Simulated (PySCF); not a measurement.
Cl₆Sc₂, neutral, multiplicity 1.

```xyz
8

Sc     0.0000     0.0000     1.7867
Sc     0.0000     0.0000    -1.7867
Cl    -1.7292     0.0000     0.0000
Cl     0.0000     1.9152     2.9796
Cl     0.0000    -1.9152     2.9796
Cl     1.7292     0.0000     0.0000
Cl     0.0000     1.9152    -2.9796
Cl     0.0000    -1.9152    -2.9796
```
Charge 0, spin multiplicity 1.

Geometry: B3LYP-D3(BJ)/def2-SVP.

Method: PySCF with PBE/pcSseg-1. Non-relativistic, no solvent.

Computed absolute GIAO shielding of each atom: isotropic value and principal components (ppm):
```json
[
 {"atom": "Sc1", "σ(iso)": "179.2", "σ11": "-144.4", "σ22": "156.7", "σ33": "525.4", "span": "669.8"},
 {"atom": "Sc2", "σ(iso)": "179.2", "σ11": "-144.4", "σ22": "156.7", "σ33": "525.4", "span": "669.8"},
 {"atom": "Cl3", "σ(iso)": "446.2", "σ11": "146.2", "σ22": "579.3", "σ33": "613.2", "span": "467.0"},
 {"atom": "Cl4", "σ(iso)": "144.2", "σ11": "-423.8", "σ22": "-157.3", "σ33": "1013.5", "span": "1437.3"},
 {"atom": "Cl5", "σ(iso)": "144.1", "σ11": "-423.8", "σ22": "-157.3", "σ33": "1013.5", "span": "1437.3"},
 {"atom": "Cl6", "σ(iso)": "446.2", "σ11": "146.2", "σ22": "579.3", "σ33": "613.2", "span": "467.0"},
 {"atom": "Cl7", "σ(iso)": "144.1", "σ11": "-423.8", "σ22": "-157.3", "σ33": "1013.5", "span": "1437.3"},
 {"atom": "Cl8", "σ(iso)": "144.2", "σ11": "-423.8", "σ22": "-157.3", "σ33": "1013.5", "span": "1437.3"}
]
```
